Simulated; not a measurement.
At3+, configuration [Hg] 6p2. All-electron calculation, scalar-relativistic Kohn-Sham, SCAN, spin-polarised, spherical densities, finite nucleus; open shells are filled with parallel spins first (spin-orbit coupling, left out, can overturn this in heavy ions); meta-GGA in the generalised Kohn-Sham scheme; Fermi nuclear charge, rms radius 5.5391 fm. Program: a radial shooting solver on a logarithmic mesh with Libxc functionals.

Unscreened Slater integrals over Kohn-Sham orbitals (cm^-1). They are taken over the spin-up orbitals.

integral    value
F0(6p,6p)   88145
F2(6p,6p)   48822
F0(6p,6s)   95219
G1(6p,6s)   61044
F0(6p,5d)  106830
F2(6p,5d)   35878
G1(6p,5d)   12798
G3(6p,5d)   11461
F0(6p,5p)  109780
F2(6p,5p)   28904
G0(6p,5p)  5057.6
G2(6p,5p)  6922.3
F0(6s,6s)  105440
F0(6s,5d)  124160
G2(6s,5d)   24142
F0(6s,5p)  128700
G1(6s,5p)   10405
F0(5d,5d)  177230
F2(5d,5d)   93369
F4(5d,5d)   62851
F0(5d,5p)  194970
F2(5d,5p)  100180
G1(5d,5p)  123320
G3(5d,5p)   77195
F0(5p,5p)  220530
F2(5p,5p)  119240

Derived for the open shells (J is the average intra-shell exchange parameter used in DFT+U). 6p: J = F2/5 = 9764 cm^-1.

Time and hardware: the calculation behind this needed 0.44 s (wall time) on one thread (processor not recorded).
